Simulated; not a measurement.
Isolated molecules relaxed with PBE0-D4/def2-TZVP; ΔE leaves out vibrations. CCSD(T)/CBS adds triple-zeta CCSD(T) − MP2 to the extrapolated MP2 energy (def2 sets, frozen cores). For Sc outer-core shells are correlated without core-valence functions, which leaves a few kJ/mol of doubt a bond. Scalar relativity is left out up to krypton. One conformer a species, not always the lowest.

Reaction (redistribution): `C[O][Sc]([CH3])[O][SiH3]` + `COB(F)Cl` → `[CH3][Sc]([Cl])[O][SiH3]` + `COB(F)OC`

`C[O][Sc]([CH3])[O][SiH3]`:

Cartesian coordinates in Å:
```
C 2.838 -0.651 1.200
O 1.677 -0.524 0.452
Sc 0.045 -0.224 -0.379
C -0.283 -1.172 -2.334
O -1.372 0.829 0.327
Si -2.545 1.739 0.990
H 3.707 -0.298 0.633
H 3.017 -1.700 1.465
H 2.780 -0.071 2.129
H -0.553 -0.429 -3.097
H -1.123 -1.879 -2.295
H 0.584 -1.724 -2.712
H -3.688 1.901 0.050
H -2.029 3.095 1.332
H -3.055 1.107 2.240
```

`COB(F)Cl`:

```xyz
8

C     0.058   -1.102    0.175
O    -0.299   -0.034   -0.680
B    -0.160    1.265   -0.413
F    -0.542    2.136   -1.328
Cl    0.505    1.898    1.095
H     0.865   -1.668   -0.294
H    -0.811   -1.750    0.292
H     0.384   -0.744    1.153
```

`[CH3][Sc]([Cl])[O][SiH3]`:

Cartesian coordinates in Å:
```
C -1.847 -1.189 0.937
Sc -0.715 -0.636 -0.822
Cl -1.458 -1.325 -2.903
O 0.769 0.448 -0.485
Si 2.061 1.410 -0.200
H -2.486 -0.357 1.264
H -2.508 -2.043 0.746
H -1.207 -1.442 1.791
H 2.801 0.928 0.997
H 1.608 2.806 0.043
H 2.981 1.400 -1.369
```

`COB(F)OC`:

Cartesian coordinates in Å:
```
C 2.089 -0.080 0.500
O 1.323 -0.960 -0.298
B 0.007 -0.733 -0.494
F -0.657 -1.604 -1.258
O -0.615 0.333 0.061
C -1.992 0.593 -0.128
H 2.082 0.932 0.090
H 1.708 -0.044 1.524
H 3.112 -0.456 0.511
H -2.106 1.578 -0.584
H -2.463 -0.156 -0.767
H -2.488 0.598 0.845
```

| species | CCSD/def2-SVP energy (Eh) |
| --- | --- |
| `C[O][Sc]([CH3])[O][SiH3]` | -1280.24707 |
| `COB(F)Cl` | -698.68153 |
| `[CH3][Sc]([Cl])[O][SiH3]` | -1625.03869 |
| `COB(F)OC` | -353.91911 |

(1) Work out ΔE.

Largest T1 diagnostic among the species: 0.015.

Results:

(1) ΔE = (-1625.03869) + (-353.91911) − (-1280.24707) − (-698.68153) = -0.02920 Eh = -0.79 eV. CCSD(T)/CBS gives -0.88 eV.

From r2SCAN to r2SCAN0 (25 % exact exchange), in def2-TZVPP and without D4, ΔE moves by −0.07 eV. Leaving LDA and LC-ωPBE aside and taking each functional with its dispersion term where it has one, the values, not all of them listed here, spread over 0.24 eV, from BHLYP-D4 to revPBE-D4.

Wall-clock times of runs on species here (8 to 15 atoms): revPBE-D4/def2-TZVPP single point (4 runs), 2.1 to 11 s each on 2 to 4 threads, plus one NVIDIA H100 GPU for 2 of the runs; PBE0-D4/def2-TZVPP single point (4 runs), 2.6 to 9.6 s each on 2 to 4 threads, plus one NVIDIA H100 GPU for 2 of the runs; LC-wPBE/def2-TZVPP single point (2 runs), 3.2 to 20 s each on one NVIDIA H100 GPU, with 2 threads; PBE0-D4/def2-TZVP vibrational analysis (4 runs), 76 s to 3.6 min each on 2 to 4 threads, plus one NVIDIA H100 GPU for 2 of the runs. The processor was AMD EPYC 7R13 (where recorded). Some hosts and some GPUs were shared with other jobs. The program was a development build.
